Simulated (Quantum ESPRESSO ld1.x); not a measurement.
All-electron atom: Cf IV in [Rn] 5f9. Calculated with ld1.x of Quantum ESPRESSO 7.5: scalar-relativistic Kohn-Sham, BLYP, spin-unpolarised, spherical densities, point nucleus.

Normalised radial functions P(r) = r R(r), r in bohr:

r              4f       5d       6s
0.0006885  0.0000   0.0000   0.0684
0.0009183  0.0000   0.0000   0.0812
0.001235   0.0000   0.0001   0.0957
0.001647   0.0000   0.0001   0.1107
0.002214   0.0000   0.0003   0.1258
0.002953   0.0000   0.0007   0.1384
0.00397    0.0000   0.0014   0.1458
0.005295   0.0001   0.0030   0.1433
0.007119   0.0002   0.0063   0.1246
0.009495   0.0005   0.0131   0.0848
0.01277    0.0013   0.0271   0.0179
0.01703    0.0036   0.0534  -0.0687
0.02289    0.0100   0.1027  -0.1605
0.03078    0.0266   0.1855  -0.2144
0.04105    0.0654   0.3033  -0.1788
0.05519    0.1544   0.4444  -0.0226
0.07361    0.3283   0.5375   0.1913
0.09897    0.6403   0.4678   0.3018
0.132      1.0774   0.1382   0.1308
0.1775     1.5628  -0.3954  -0.2524
0.2367     1.8560  -0.7509  -0.4090
0.3182     1.7566  -0.5095  -0.0194
0.4244     1.2773   0.3121   0.5209
0.5707     0.6647   1.1397   0.4510
0.7611     0.2388   1.3122  -0.3081
1.023      0.0510   0.8858  -0.9883
1.376      0.0059   0.3755  -0.9882
1.835      0.0003   0.1019  -0.5697
2.467      0.0000   0.0150  -0.1928
3.29       0.0000   0.0012  -0.0380
4.424      0.0000   0.0000  -0.0034

4f: eigenvalue -545.14 eV, 0 radial nodes, <r> = 0.316 bohr, 90 % of the charge inside 0.485 bohr. 5d: eigenvalue -156.05 eV, 2 radial nodes at r = 0.143, 0.385 bohr, <r> = 0.772 bohr, 90 % of the charge inside 1.12 bohr. 6s: eigenvalue -84.622 eV, 5 radial nodes at r = 0.0136, 0.0570, 0.147, 0.321, 0.687 bohr, <r> = 1.29 bohr, 90 % of the charge inside 1.82 bohr.

Run time: the calculation behind this took 0.82 s of wall time on one thread of Intel Xeon at 2.6 GHz. The host was shared with other jobs.
